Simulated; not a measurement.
**Question.** Name a neutral molecule of B, C and H with size of the dipole moment (ωB97M-V/def2-TZVPP) between 1.90 and 2.20 D and LUMO energy (ωB97M-V/def2-TZVPP) between 0.00 and 0.30 eV (PBE0-D4/def2-TZVP geometry).

**Answer.** `B/C=C/CC` (2.15 D, 0.20 eV); `B/C=C/C` (2.09 D, 0.21 eV); `BC=C1CC1` (2.04 D, 0.08 eV); `B/C(C)=C/C` (1.96 D, 0.26 eV). Other molecules can fit too; these were computed, each in one conformer that needn't be the lowest.

Wall time of a run on species here: PBE0-D4/def2-TZVP vibrational analysis, 1.9 min. It ran on 2 threads of Arm Neoverse V2. Shared host; development build.
